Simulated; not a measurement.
All-electron atom: Rf6+ in [Rn] 5f12.

Method: scalar-relativistic Kohn-Sham, PBE, spin-polarised, spherical densities, finite nucleus; open shells are filled with parallel spins first (spin-orbit coupling, left out, can overturn this in heavy ions); Fermi nuclear charge, rms radius 5.95 fm (estimated from 0.836 A^(1/3) + 0.57 fm); computed with a radial shooting solver on a logarithmic mesh with Libxc functionals.

Energy parts (eV):
total: -1046348.05
kinetic: 1308732.21
electron-nucleus: -2712733.07
Hartree: 373697.17
exchange-correlation: -16044.36

Orbitals (lengths in bohr, moments of r in powers of bohr):
[
 {"orbital": "1s up", "occ.": "1", "eigenvalue (eV)": "-157727.1", "<r^4>": "9.865e-08"},
 {"orbital": "1s down", "occ.": "1", "eigenvalue (eV)": "-157727.1", "<r^4>": "9.865e-08"},
 {"orbital": "2s up", "occ.": "1", "eigenvalue (eV)": "-31061.56", "<r^4>": "0.00001262"},
 {"orbital": "2s down", "occ.": "1", "eigenvalue (eV)": "-31061.54", "<r^4>": "0.00001262"},
 {"orbital": "2p up", "occ.": "3", "eigenvalue (eV)": "-24494.46", "<r^4>": "0.00001338"},
 {"orbital": "2p down", "occ.": "3", "eigenvalue (eV)": "-24494.44", "<r^4>": "0.00001338"},
 {"orbital": "3s up", "occ.": "1", "eigenvalue (eV)": "-8201.325", "<r^4>": "0.0004447"},
 {"orbital": "3s down", "occ.": "1", "eigenvalue (eV)": "-8200.940", "<r^4>": "0.0004447"},
 {"orbital": "3p up", "occ.": "3", "eigenvalue (eV)": "-6426.553", "<r^4>": "0.0005948"},
 {"orbital": "3p down", "occ.": "3", "eigenvalue (eV)": "-6426.133", "<r^4>": "0.0005948"},
 {"orbital": "3d up", "occ.": "5", "eigenvalue (eV)": "-5172.554", "<r^4>": "0.0004698"},
 {"orbital": "3d down", "occ.": "5", "eigenvalue (eV)": "-5172.218", "<r^4>": "0.0004697"},
 {"orbital": "4s up", "occ.": "1", "eigenvalue (eV)": "-2294.995", "<r^4>": "0.008479"},
 {"orbital": "4s down", "occ.": "1", "eigenvalue (eV)": "-2294.751", "<r^4>": "0.008479"},
 {"orbital": "4p up", "occ.": "3", "eigenvalue (eV)": "-1718.398", "<r^4>": "0.01274"},
 {"orbital": "4p down", "occ.": "3", "eigenvalue (eV)": "-1718.200", "<r^4>": "0.01274"},
 {"orbital": "4d up", "occ.": "5", "eigenvalue (eV)": "-1240.406", "<r^4>": "0.01555"},
 {"orbital": "4d down", "occ.": "5", "eigenvalue (eV)": "-1240.181", "<r^4>": "0.01554"},
 {"orbital": "4f up", "occ.": "7", "eigenvalue (eV)": "-769.9003", "<r^4>": "0.01510"},
 {"orbital": "4f down", "occ.": "7", "eigenvalue (eV)": "-769.5347", "<r^4>": "0.01508"},
 {"orbital": "5s up", "occ.": "1", "eigenvalue (eV)": "-606.1508", "<r^4>": "0.1319"},
 {"orbital": "5s down", "occ.": "1", "eigenvalue (eV)": "-605.0677", "<r^4>": "0.1316"},
 {"orbital": "5p up", "occ.": "3", "eigenvalue (eV)": "-418.6757", "<r^4>": "0.2283"},
 {"orbital": "5p down", "occ.": "3", "eigenvalue (eV)": "-417.3290", "<r^4>": "0.2279"},
 {"orbital": "5d up", "occ.": "5", "eigenvalue (eV)": "-251.0205", "<r^4>": "0.4160"},
 {"orbital": "5d down", "occ.": "5", "eigenvalue (eV)": "-249.5380", "<r^4>": "0.4162"},
 {"orbital": "5f up", "occ.": "7", "eigenvalue (eV)": "-96.3983", "<r^4>": "1.455"},
 {"orbital": "5f down", "occ.": "5", "eigenvalue (eV)": "-94.9870", "<r^4>": "1.486"},
 {"orbital": "6s up", "occ.": "1", "eigenvalue (eV)": "-153.2477", "<r^4>": "2.598"},
 {"orbital": "6s down", "occ.": "1", "eigenvalue (eV)": "-152.1350", "<r^4>": "2.625"},
 {"orbital": "6p up", "occ.": "3", "eigenvalue (eV)": "-105.1743", "<r^4>": "5.824"},
 {"orbital": "6p down", "occ.": "3", "eigenvalue (eV)": "-104.4157", "<r^4>": "5.911"}
]

The highest occupied level is 5f down at -94.987 eV. Spin moment in Bohr magnetons: 2. The electron density at the nucleus is 1.951e+07 e/bohr^3 (large components only). The density falls to 0.001 e/bohr^3 at r = 2.83 bohr. The spin density at the nucleus is -10.26 e/bohr^3 (1s 0.02, 2s -2.68, 3s -18.65, 4s 17.32, 5s -50.92, 6s 44.64). Summed over all electrons, <r^2> = 37.63 bohr^2, which gives a Langevin (diamagnetic) susceptibility term of -29.8 x 10^-6 cm^3/mol. For comparison, the ionisation energy in NIST's Atomic Spectra Database is 102 eV (theoretical). In exact Kohn-Sham theory the highest level is minus the ionisation energy, but local and semilocal functionals leave it too shallow, through self-interaction and a potential that decays too fast; potentials with the right tail come closer.

Timing: the run behind this took 0.36 s (wall time) on one thread (processor not recorded).
